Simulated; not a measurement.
`[BH2][Al]([CH3])[CH2]C` → `C[CH2][Al][CH3]`• + `[BH2]`•  (homolysis of the Al–B bond)

Gas-phase electronic energies from the program, PBE0-D4/def2-TZVP geometries. CCSD(T)/CBS is the MP2 limit (def2-TZVPP, def2-QZVPP) plus CCSD(T) − MP2 in def2-TZVPP, frozen cores. This one scheme is used for every species. DFT in def2-TZVPP. B3LYP here is the variant with VWN-RPA as its local correlation; programs differ in this. Open shells (•) are unrestricted, without spin–orbit coupling. One conformer a species, not always the lowest.

`[BH2][Al]([CH3])[CH2]C`:

Z-matrix (Å, degrees):
```
C
Al 1 1.965
H 1 1.097 2 110.0
H 1 1.094 2 112.5 3 119.4
H 1 1.094 2 112.5 3 -118.3
C 2 1.971 1 118.8 3 -103.6
B 2 2.127 1 120.6 3 75.6
C 6 1.527 2 117.3 1 177.6
H 6 1.099 2 107.1 1 53.1
H 6 1.099 2 107.0 1 -58.0
H 7 1.202 2 123.4 1 91.2
H 7 1.202 2 123.3 1 -88.9
H 8 1.094 6 111.6 2 59.5
H 8 1.095 6 112.5 2 179.9
H 8 1.094 6 111.7 2 -59.8
```

`C[CH2][Al][CH3]`•:

Cartesian coordinates in Å:
```
C -0.952 0.658 0.998
C -1.160 -0.726 0.385
Al 0.235 -1.278 -0.914
C 1.754 -0.060 -1.219
H -0.943 1.442 0.237
H -1.741 0.914 1.714
H 0.000 0.727 1.532
H -2.134 -0.787 -0.117
H -1.204 -1.495 1.168
H 2.284 0.113 -0.274
H 1.385 0.915 -1.559
H 2.476 -0.424 -1.951
```

`[BH2]`•:

Cartesian coordinates in Å:
```
B 0.131 -0.269 -0.159
H -1.017 -0.053 -0.390
H 0.886 0.322 0.549
```

```tsv
level	ΔE (kJ/mol)	difference from CCSD(T)/CBS
PBE-D4	318.6	-15.8
r2SCAN-D4	306.9	-27.5
ωB97X-V	339.5	5.1
B2PLYP	317.7	-16.7
PBE	315.9	-18.5
r2SCAN	305.8	-28.6
PBE0	315.9	-18.5
B3LYP	312.4	-22.0
HF/def2-TZVPP	232.4	-102.0
CCSD/def2-TZVPP	320.5	-13.9
CCSD(T)/def2-TZVPP	325.5	-8.9
HF/def2-QZVPP	232.2	-102.2
MP2/def2-QZVPP	324.5	-9.9
SCS-MP2/def2-QZVPP	330.2	-4.2
HF/CBS(def2)	232.2	-102.2
MP2/CBS(def2)	328.3	-6.1
CCSD(T)/CBS	334.4	0
```

Largest T1 diagnostic among the species: 0.012.

The D4 term adds +4.0 kJ/mol with B3LYP and +2.6 kJ/mol with PBE0; it sums over pairs of atoms, weighted by their polarisabilities, and B3LYP, whose exchange is more repulsive, gets the larger term. In def2-TZVPP, CCSD(T) changes the Hartree–Fock value by +93.1 kJ/mol (the triples alone add +5.0 kJ/mol) and MP2 changes it by +87.0 kJ/mol; breaking electron pairs costs correlation energy, which Hartree–Fock lacks.

CCSD(T)/CBS has its own doubt, a few kJ/mol and more with outer-core shells, so smaller differences from it don't rank the levels.

Wall-clock times of runs on species here (3 to 15 atoms): PBE-D4/def2-TZVPP single point (3 runs), 1 to 3.3 s each on 2 to 4 threads; r2SCAN-D4/def2-TZVPP single point (3 runs), 1.1 to 6 s each on 2 to 4 threads; wB97X-V/def2-TZVPP single point (3 runs), 1.7 to 10 s each on 2 to 4 threads; PBE0-D4/def2-TZVP relaxation (3 runs), 2.3 to 60 s each on 2 to 4 threads; MP2/def2-QZVPP single point (2 runs), 13 to 34 s each on 4 threads; CCSD(T)/def2-TZVPP single point (3 runs), 1.4 s to 16 min each on 2 to 4 threads. They ran on various AMD EPYC and Arm Neoverse processors. The hosts were shared with other jobs. The program was a development build.
